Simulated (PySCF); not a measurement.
Molecule: Sn(Vi)2(OMe)(NH2), C5H11NOSn, SMILES C=[CH][Sn]([NH2])([CH]=C)[O]C. Atoms near the plane z = 0.0 Å, at the GFN2-xTB optimised geometry (x, y, z in Å): Sn3 (-1.7, -0.3, 0.0), N4 (-2.1, 1.7, 0.0), O7 (0.3, -0.3, 0.0), C8 (1.1, -1.4, -0.1), H12 (-2.2, 2.1, 0.9), H13 (-1.3, 2.2, -0.4), H17 (2.2, -1.1, -0.1), H18 (1.0, -2.2, 0.7).

Computed with PBE0/def2-SVP, def2 effective core potentials past Kr (PySCF). The core electrons that the potentials of Sn replace are not part of the density. Cells within 0.4 Å of a nucleus heavier than hydrogen are left out (blank, or x). The values are rescaled to run from 0 to 1.

```
|00000000000000000000000000000|
|00000000000000000000000000000|
|00000000000000000000000000000|
|00000112222110000000000000000|
|00012233333321000000000000000|
|00023444554432100000000000000|
|00134556666543100000000000000|
|00234677777653200000000000000|
|0124567xx87653210000000000000|
|0124568xx87643211000000000000|
|01235678876543333210000000000|
|01234567766544444331000000000|
|00234566666555565543110000000|
|00234567887656777653222100000|
|01234568xx97678x8754333210000|
|01234579xx9767xxx765554321000|
|01234578xx97678x8766665431000|
|01234567887666777777776432000|
|01234456666555667xx7776432000|
|01123445555444567xx7765431000|
|00122344444333467776654321000|
|00112233332223456666543210000|
|00011122221112345555432100000|
|00000111110011234443321000000|
|00000000000001123332210000000|
|00000000000000011211100000000|
|00000000000000000000000000000|
|00000000000000000000000000000|
|00000000000000000000000000000|
```
Scale: ten equal steps from 0.000 (start of '0') to 1.00 (end of '9'), in the order '0123456789'; x runs from -4.50 to 4.50, y from -4.50 (bottom) to 4.50 (top).

**Question.** Which quantity is mapped?
A) Laplacian of the electron density
B) deformation density (molecule minus spherical neutral atoms)
C) log10 of the electron density
D) electrostatic potential

**Answer.** C, log10 of the electron density. In full: log10 of the electron density (e/bohr³), floored at −4.
